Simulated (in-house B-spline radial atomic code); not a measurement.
A calculation on Bk34+ (with a hole in an inner shell): its settings, and results tabulated from the run. Level of theory: Dirac-Hartree-Fock, average of configuration, Fermi nucleus of rms radius 5.81532 fm; calculated with an all-electron radial atomic-structure program (B-spline basis).

Command:
```bash
python run_scf.py task.json out
```
Settings (nuclear radius in fm, mass in u):
```
Z                97
configuration    1s2 2s2 2p6 3s2 3p6 3d10 4s1 4p6 4d10 4f14 5s2 5p2
hamiltonian      dirac
method           hf
spin_polarised   False
nucleus          fermi
rms_radius       5.81532
atomic_mass      247.07031
speed_of_light   137.035999084
```

Output (hartree, bohr):
```
 radial grid: 59 intervals, B-splines of order 8, outer radius 4.1787 bohr

 iter        energy (Eh)    residual
    1      -31354.213810    8.20e+00
    2      -31552.043375    3.21e+00
    3      -31580.796971    1.10e+00
    4      -31584.017436    3.73e-01
    5      -31584.330059    1.11e-01
    6      -31584.383216    3.13e-03
    7      -31584.383244    1.52e-04
    8      -31584.383244    1.06e-05
    9      -31584.383244    1.34e-07

 total energy                    -31584.38324
 kinetic                           39889.9732
 electron-nucleus                 -80038.9113
 electron-electron                  8564.5548

 first-order corrections (not in the total)
   Gaunt                            50.4803
   retardation                      -5.2630
   frequency dependence             -1.2981
   self-energy                      42.6384
   Uehling                         -11.5755
   Wichmann-Kroll                    0.6527
   recoil                            0.0391

 orbital      occ     eigenvalue          <r>       <r^2>       <1/r>     <1/r^3>       r_max    small
 1s1/2      2.000     -4912.9549    0.0126017 0.000224806     135.019           -    0.007362  1.44e-01
 2s1/2      2.000      -976.6873    0.0519895  0.00327727     34.5806           -     0.04468  3.44e-02
 2p1/2      2.000      -944.2406    0.0418099  0.00223347     34.5346           -     0.03143  3.46e-02
 2p3/2      4.000      -760.2484    0.0526967  0.00338737     24.2367     42864.4     0.04098  2.86e-02
 3s1/2      2.000      -283.0797     0.135495   0.0211835     12.5229           -      0.1264  1.19e-02
 3p1/2      2.000      -268.3618     0.126868    0.018914     12.4359           -      0.1166  1.19e-02
 3p3/2      4.000      -224.7997     0.146155   0.0248664     9.71617     10969.6      0.1353  1.02e-02
 3d3/2      4.000      -201.9177     0.125781   0.0185669     9.59729     1955.01      0.1037  1.00e-02
 3d5/2      6.000      -193.3992     0.131405   0.0201372     9.07822     1459.09      0.1086  9.60e-03
 4s1/2      1.000      -103.6580     0.291269   0.0958988     5.41079           -      0.2795  4.48e-03
 4p1/2      2.000       -96.4346      0.28788   0.0943596     5.31067           -      0.2748  4.39e-03
 4p3/2      4.000       -84.3343     0.322442    0.117951     4.40969     3077.78       0.309  3.78e-03
 4d3/2      4.000       -73.6899     0.315043    0.114028     4.25057     530.094      0.2953  3.58e-03
 4d5/2      6.000       -71.4523     0.325052    0.121135     4.07049     385.967       0.305  3.43e-03
 4f5/2      6.000       -57.4344     0.304785    0.106971     3.84478     100.527       0.254  3.10e-03
 4f7/2      8.000       -56.8171     0.309437    0.110089      3.7776     93.6723      0.2581  3.04e-03
 5s1/2      2.000       -48.8155     0.554419    0.342847     2.68391           -      0.5503  1.84e-03
 5p1/2      0.667       -45.9906      0.56366    0.355275     2.59627           -      0.5575  1.76e-03
 5p3/2      1.333       -42.1118     0.615015    0.422257     2.27053     1018.17      0.6127  1.57e-03
```

Run time, properties included: 1.1 s on 1 thread of Intel(R) Xeon(R) Platinum 8488C (shared host).

For the Dirac Hamiltonian the kinetic term is c α·p + (β - 1)c².
